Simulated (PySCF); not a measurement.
Compound: C2H3NSe.
InChI=1S/C2H3NSe/c3-1-2-4/h4H,2H2

Computed with MP2 and CCSD/aug-cc-pVDZ in PySCF, restricted Hartree–Fock reference, 12 core orbitals frozen, non-relativistic, gas phase, PBE0-D3(BJ)/def2-SVP geometry.

E(HF) = -2531.74552 Eh.

**Question.** How large is the problem?

**Answer.** 132 basis functions and 56 electrons; 12 orbitals frozen, which leaves o = 16 correlated occupied and v = 104 virtual orbitals. That is o·v = 1664 singles and o·v(o·v + 1)/2 = 1385280 distinct closed-shell doubles amplitudes before symmetry; the costliest CCSD step grows as o²v⁴ = 3.0 × 10^10.

**Question.** What are the MP2 and CCSD correlation energies?

**Answer.** MP2 -0.5816 Eh and CCSD -0.6098 Eh, which gives totals of -2532.32713 and -2532.35530 Eh. That is 0.519 eV for each correlated electron at CCSD (1601 kJ/mol in all, 0.024 % of the total energy); MP2 gives 95.4 % of the CCSD value.

**Question.** What is the T1 diagnostic?

**Answer.** 0.0105, below the customary warning level of 0.02. It is the norm of the spatial-orbital singles amplitudes over the root of the number of correlated electrons, so the norm is 0.059.

**Question.** How does correlation change the dipole moment?

**Answer.** HF gives 3.56 D and CCSD (unrelaxed density) 3.24 D, a change of -0.32 D.

No triples correction and no basis-set extrapolation were made.

The job also held the EOM ionisation roots. The run took 2.9 min on one thread of an Arm Neoverse V2 (shared host).

Shape of the structure used: `[N:1]#[C:2][CH2:3][SeH:4]`: H–Se4–C3–C2 63°.

One conformer stands for the species.
